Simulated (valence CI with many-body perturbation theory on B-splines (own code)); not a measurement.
**Pa LXXXVI: electric-dipole lines**

Level of theory: relativistic CI+MBPT: four valence electrons over a frozen Dirac-Fock core [He], a basis of 11 s, 11 p, 9 d, 7 f, 5 g, 2 h, 1 i functions for each j, with the one-electron correlation potential Σ1, the two-electron term Σ2, the three-electron term Σ3, Breit, model QED; selected CI, second order for the rest (own B-spline code, finite nucleus).

No measured spectrum was set against this ion. As an estimate, large intervals hold to a few tenths of a per cent, small ones and those within an open d or f shell to about a per cent. Among the levels kept, up to 310 cm⁻¹ of a level comes from second order outside the variational space, and about a tenth of that is noise between levels of different J, which matters for small intervals.

Lines 101 to 150 of 254 in falling wavelength, among levels below 22846 eV, chosen from the strongest by gf and those to the six lowest levels. Wavelengths and rates use the calculated energies. Electric multipoles are in the length gauge, E1 and E2 with the static RPA response of the core. Weak lines are less certain than strong ones. Lines between different terms over intervals too small for the method are left out, as are lines whose strength nearly cancels. The highest levels of a list are the least certain.

Levels are named by their leading jj configuration (3d3/2^4 stands for four electrons in 3d with j = 3/2), which in mixed levels can hold well under half, so a name can repeat and another be missing. Letters in brackets count levels of one name in rising energy.

| λ vac (nm) | Upper | Lower | A (s⁻¹) | S (a.u.) with core polarisation | S without |
| --- | --- | --- | --- | --- | --- |
| 0.2866 | (2s 2p1/2 2p3/2 3p3/2) J=1 [d] | (2s^2 2p1/2 3p3/2) J=2 | 7.78e+13 | 2.71e-03 | 2.71e-03 |
| 0.2865 | (2p1/2^2 2p3/2 3s) J=2 | (2s 2p1/2^2 3s) J=1 | 7.71e+13 | 4.47e-03 | 4.48e-03 |
| 0.2863 | (2s 2p1/2^2 2p3/2) J=1 | (2s^2 2p1/2^2) J=0 | 1.07e+14 | 3.72e-03 | 3.72e-03 |
| 0.2861 | (2s 2p1/2 2p3/2^2) J=1 [a] | (2s^2 2p1/2 2p3/2) J=2 | 1.72e+13 | 5.97e-04 | 5.98e-04 |
| 0.2857 | (2s 2p1/2 2p3/2^2) J=2 [b] | (2s^2 2p1/2 2p3/2) J=2 | 1.49e+14 | 8.56e-03 | 8.57e-03 |
| 0.2853 | (2s 2p1/2 2p3/2^2) J=1 [b] | (2s^2 2p1/2 2p3/2) J=2 | 8.33e+13 | 2.86e-03 | 2.87e-03 |
| 0.2850 | (2s 2p1/2 2p3/2^2) J=1 [a] | (2s^2 2p1/2 2p3/2) J=1 | 1.46e+14 | 5.00e-03 | 5.00e-03 |
| 0.2850 | (2p1/2^2 2p3/2^2) J=0 | (2s 2p1/2^2 2p3/2) J=1 | 1.66e+14 | 1.89e-03 | 1.90e-03 |
| 0.2846 | (2s 2p1/2 2p3/2^2) J=2 [b] | (2s^2 2p1/2 2p3/2) J=1 | 1.20e+13 | 6.81e-04 | 6.82e-04 |
| 0.2842 | (2s 2p1/2 2p3/2^2) J=1 [b] | (2s^2 2p1/2 2p3/2) J=1 | 4.34e+12 | 1.47e-04 | 1.48e-04 |
| 0.2833 | (2s 2p3/2^3) J=1 | (2s^2 2p3/2^2) J=2 | 1.41e+14 | 4.76e-03 | 4.76e-03 |
| 0.2830 | (2p1/2^2 2p3/2^2) J=2 | (2s 2p1/2^2 2p3/2) J=2 | 8.10e+13 | 4.53e-03 | 4.53e-03 |
| 0.2808 | (2p1/2 2p3/2^3) J=2 | (2s 2p1/2 2p3/2^2) J=3 | 4.05e+13 | 2.21e-03 | 2.21e-03 |
| 0.2790 | (2p1/2 2p3/2^3) J=1 | (2s 2p1/2 2p3/2^2) J=2 [a] | 4.98e+13 | 1.60e-03 | 1.60e-03 |
| 0.09464 | (2s^2 2p1/2 3p1/2) J=0 | (2s 2p1/2^2 2p3/2) J=1 | 8.82e+12 | 3.69e-06 | 3.69e-06 |
| 0.09315 | (2s 2p1/2^2 3s) J=1 | (2s 2p1/2^2 2p3/2) J=1 | 1.10e+14 | 1.32e-04 | 1.32e-04 |
| 0.09305 | (2s 2p1/2 2p3/2 3s) J=2 [b] | (2s 2p1/2 2p3/2^2) J=1 [b] | 2.36e+14 | 4.69e-04 | 4.69e-04 |
| 0.09277 | (2s 2p1/2^2 3s) J=0 | (2s 2p1/2^2 2p3/2) J=1 | 6.57e+14 | 2.59e-04 | 2.59e-04 |
| 0.09271 | (2p1/2^2 2p3/2 3s) J=2 | (2p1/2^2 2p3/2^2) J=2 | 3.47e+14 | 6.83e-04 | 6.83e-04 |
| 0.09262 | (2p1/2^2 2p3/2 3s) J=1 | (2p1/2^2 2p3/2^2) J=2 | 5.74e+14 | 6.75e-04 | 6.74e-04 |
| 0.09247 | (2s 2p1/2 2p3/2 3s) J=1 [b] | (2s 2p1/2 2p3/2^2) J=2 [b] | 4.90e+14 | 5.74e-04 | 5.73e-04 |
| 0.09237 | (2s 2p1/2 2p3/2 3s) J=2 [c] | (2s 2p1/2 2p3/2^2) J=2 [b] | 2.63e+14 | 5.11e-04 | 5.10e-04 |
| 0.09236 | (2s 2p1/2 2p3/2 3s) J=3 | (2s 2p1/2 2p3/2^2) J=3 | 3.12e+14 | 8.50e-04 | 8.49e-04 |
| 0.09234 | (2s 2p1/2^2 3s) J=1 | (2s 2p1/2^2 2p3/2) J=2 | 5.83e+14 | 6.80e-04 | 6.79e-04 |
| 0.09232 | (2s 2p1/2 2p3/2 3s) J=2 [a] | (2s 2p1/2 2p3/2^2) J=2 [a] | 3.11e+14 | 6.03e-04 | 6.02e-04 |
| 0.09223 | (2s^2 2p1/2 3s) J=1 | (2s^2 2p1/2 2p3/2) J=2 | 5.74e+14 | 6.67e-04 | 6.66e-04 |
| 0.09214 | (2s^2 2p1/2 3s) J=0 | (2s^2 2p1/2 2p3/2) J=1 | 6.94e+14 | 2.68e-04 | 2.67e-04 |
| 0.09211 | (2s^2 2p1/2 3s) J=1 | (2s^2 2p1/2 2p3/2) J=1 | 1.14e+14 | 1.32e-04 | 1.31e-04 |
| 0.09210 | (2s 2p1/2 2p3/2 3s) J=2 [b] | (2s 2p1/2 2p3/2^2) J=3 | 4.79e+14 | 9.24e-04 | 9.23e-04 |
| 0.09206 | (2s 2p1/2 2p3/2 3s) J=1 [a] | (2s 2p1/2 2p3/2^2) J=2 [a] | 5.24e+14 | 6.05e-04 | 6.05e-04 |
| 0.09200 | (2s^2 2p3/2 3s) J=2 | (2s^2 2p3/2^2) J=2 | 3.52e+14 | 6.76e-04 | 6.75e-04 |
| 0.09192 | (2s^2 2p3/2 3s) J=1 | (2s^2 2p3/2^2) J=2 | 5.82e+14 | 6.70e-04 | 6.69e-04 |
| 0.08857 | (2s 2p1/2^2 3p1/2) J=0 | (2s^2 2p1/2 2p3/2) J=1 | 4.20e+12 | 1.44e-06 | 1.44e-06 |
| 0.08856 | (2s 2p1/2 2p3/2 3p1/2) J=2 [b] | (2s^2 2p3/2^2) J=2 | 1.11e+12 | 1.91e-06 | 1.90e-06 |
| 0.08784 | (2s 2p1/2 2p3/2 3p1/2) J=1 [c] | (2s^2 2p3/2^2) J=2 | 1.60e+12 | 1.61e-06 | 1.60e-06 |
| 0.08453 | (2s 2p1/2^2 3d3/2) J=1 | (2s 2p1/2^2 2p3/2) J=1 | 4.80e+14 | 4.30e-04 | 4.30e-04 |
| 0.08450 | (2s 2p1/2^2 3d3/2) J=2 | (2s 2p1/2^2 2p3/2) J=1 | 3.48e+13 | 5.18e-05 | 5.18e-05 |
| 0.08386 | (2s 2p1/2^2 3d3/2) J=1 | (2s 2p1/2^2 2p3/2) J=2 | 1.03e+14 | 9.03e-05 | 9.04e-05 |
| 0.08383 | (2s 2p1/2^2 3d3/2) J=2 | (2s 2p1/2^2 2p3/2) J=2 | 6.02e+14 | 8.74e-04 | 8.75e-04 |
| 0.08382 | (2s 2p1/2 2p3/2 3d3/2) J=2 [a] | (2s 2p1/2 2p3/2^2) J=2 [a] | 3.43e+14 | 4.99e-04 | 4.99e-04 |
| 0.08380 | (2s^2 2p1/2 3d3/2) J=2 | (2s^2 2p1/2 2p3/2) J=2 | 5.60e+14 | 8.13e-04 | 8.13e-04 |
| 0.08379 | (2s 2p1/2 2p3/2 3d3/2) J=1 [a] | (2s 2p1/2 2p3/2^2) J=2 [a] | 4.70e+14 | 4.10e-04 | 4.10e-04 |
| 0.08372 | (2s 2p1/2 2p3/2 3d3/2) J=2 [b] | (2s 2p1/2 2p3/2^2) J=3 | 4.75e+14 | 6.88e-04 | 6.88e-04 |
| 0.08371 | (2s^2 2p1/2 3d3/2) J=2 | (2s^2 2p1/2 2p3/2) J=1 | 6.24e+13 | 9.04e-05 | 9.04e-05 |
| 0.08364 | (2s^2 2p1/2 3d3/2) J=1 | (2s^2 2p1/2 2p3/2) J=2 | 9.96e+13 | 8.63e-05 | 8.63e-05 |
| 0.08355 | (2s^2 2p1/2 3d3/2) J=1 | (2s^2 2p1/2 2p3/2) J=1 | 5.24e+14 | 4.53e-04 | 4.53e-04 |
| 0.08353 | (2s^2 2p3/2 3d3/2) J=2 | (2s^2 2p3/2^2) J=2 | 4.06e+14 | 5.83e-04 | 5.84e-04 |
| 0.08347 | (2s^2 2p3/2 3d3/2) J=3 | (2s^2 2p3/2^2) J=2 | 1.41e+14 | 2.82e-04 | 2.83e-04 |
| 0.08344 | (2s^2 2p3/2 3d3/2) J=1 | (2s^2 2p3/2^2) J=2 | 6.70e+14 | 5.77e-04 | 5.77e-04 |
| 0.08283 | (2s 2p1/2^2 3d5/2) J=2 | (2s 2p1/2^2 2p3/2) J=1 | 3.22e+15 | 4.51e-03 | 4.51e-03 |

Run time: the calculation behind this took 3.1 min of wall time on one thread of Arm Neoverse V2. The host was shared, so the time is rough.
